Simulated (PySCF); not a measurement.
Problem. What does the GFN2-xTB structure of `N#CC1CCCC1` (cyclopentanecarbonitrile) look like in three dimensions?

Solution. 
```xyz
16
C6H9N angstrom
N      2.7468    0.6256   -1.5667
C      1.9982    0.4696   -0.7162
C      1.0339    0.2669    0.3351
C     -0.1565    1.2404    0.1741
C     -1.2690    0.3860   -0.4277
C     -1.0808   -0.9592    0.2664
C      0.4355   -1.1594    0.2500
H      1.5440    0.4303    1.2892
H      0.1002    2.0960   -0.4503
H     -0.4589    1.6101    1.1547
H     -2.2560    0.8143   -0.2600
H     -1.1156    0.2741   -1.5024
H     -1.4422   -0.8971    1.2946
H     -1.6068   -1.7700   -0.2346
H      0.7397   -1.6300   -0.6871
H      0.7800   -1.7887    1.0694
```

Orientation and origin are arbitrary. Atoms count from 1 in this order. The 5-membered ring C3–C4–C5–C6–C7 has internal angles of 103.0° to 106.1° (sum 522°, against 540° for a flat polygon); it is puckered, 0.18 Å rms from its mean plane, widest ring torsion 43°. The C–C distances run from 1.441 Å (C2–C3, drawn single) to 1.549 Å (C3–C7, drawn single), a spread of 0.108 Å.

Bonds between heavy atoms (Å): N1≡C2 1.144, C2–C3 1.441, C3–C4 1.546, C4–C5 1.526, C5–C6 1.525, C6–C7 1.530, C3–C7 1.549.

Computed geometry: GFN2-xTB, gas phase.

Point group: C1 (no symmetry element, even within 0.4 Å). No frequency check. One conformer, not necessarily the lowest (C2–C3–C4–C5 102°, C3–C4–C5–C6 37°, C4–C5–C6–C7 -43°, C5–C6–C7–C3 31°).

The PBE0/pcSseg-1 NMR shielding run behind this (16 atoms in its input) took 20 s of wall time on one thread (processor not recorded).
